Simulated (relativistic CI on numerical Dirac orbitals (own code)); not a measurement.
**Slater and spin-orbit integrals, Cf7+**

These numbers are calculated, not measured: Dirac-Coulomb-Breit CI, separate exchange-only KLI orbitals for each configuration, QED by a radiative potential, unscaled Slater integrals (own radial code, finite nucleus).

Slater integrals F^k, G^k are unscaled and averaged over j, outside the closed core [Xe] 4f14 5d10 6p6; ζ comes from projecting the Hamiltonian with its Breit term on Σ l·s of the shell.

- 5f⁵6s²: F^2(5f,5f) = 102000, F^4(5f,5f) = 67696, F^6(5f,5f) = 50115, ζ(5f) = 4504.6 cm⁻¹; <r>(5f) = 0.9934, <r^2>(5f) = 1.147 (bohr units).
- 5f⁴6s²6d: F^2(5f,5f) = 104010, F^4(5f,5f) = 69174, F^6(5f,5f) = 51273, ζ(5f) = 4719.6, F^2(5f,6d) = 47950, F^4(5f,6d) = 26138, G^1(5f,6d) = 20162, G^3(5f,6d) = 17827, G^5(5f,6d) = 14346, ζ(6d) = 6383.6 cm⁻¹; <r>(5f) = 0.9761, <r^2>(5f) = 1.105, <r>(6d) = 1.786, <r^2>(6d) = 3.556 (bohr units).
- 5f⁴6s²7s: F^2(5f,5f) = 104440, F^4(5f,5f) = 69500, F^6(5f,5f) = 51530, ζ(5f) = 4728.6, G^3(5f,7s) = 7056.9 cm⁻¹; <r>(5f) = 0.9729, <r^2>(5f) = 1.097, <r>(7s) = 2.364, <r^2>(7s) = 6.17 (bohr units).

Averages of the first 7 configurations, taken without configuration mixing, which lowers the lowest level and can move excited configurations by several eV; other configurations of the list can lie among them:

```json
{"Configuration": "5f⁵6s²", "Parity": "odd", "States": "2002", "Average energy above the lowest level (eV)": "9.5"}
{"Configuration": "5f⁴6s²6d", "Parity": "even", "States": "10010", "Average energy above the lowest level (eV)": "39.2"}
{"Configuration": "5f⁴6s²7s", "Parity": "even", "States": "2002", "Average energy above the lowest level (eV)": "49.7"}
{"Configuration": "5f⁷", "Parity": "odd", "States": "3432", "Average energy above the lowest level (eV)": "116.2"}
{"Configuration": "5f³6s²6d7s", "Parity": "odd", "States": "7280", "Average energy above the lowest level (eV)": "84.1"}
{"Configuration": "5f³6s²7s²", "Parity": "odd", "States": "364", "Average energy above the lowest level (eV)": "96.7"}
{"Configuration": "5f⁴6s²8s", "Parity": "even", "States": "2002", "Average energy above the lowest level (eV)": "78.8"}
```

Timing: the calculation behind this needed 2 s on one thread (processor not recorded).
